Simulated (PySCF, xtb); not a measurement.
Si(F)(Cl)2(OMe) (CH3Cl2FOSi), SMILES CO[Si](F)(Cl)Cl.

GFN2-xTB (xtb) at its own geometry gives an orbital gap of 7.68 eV and a dipole moment of 2.70 D.

Geometry: B3LYP-D3(BJ)/def2-SVP. Other conformers were not sampled.

Question: What does PBE/def2-TZVP (PySCF) give? (Estimate from the structure and the level; the computed values follow.)

Answer: gap 6.67 eV (levels -7.58 and -0.90 eV), dipole 1.94 D.
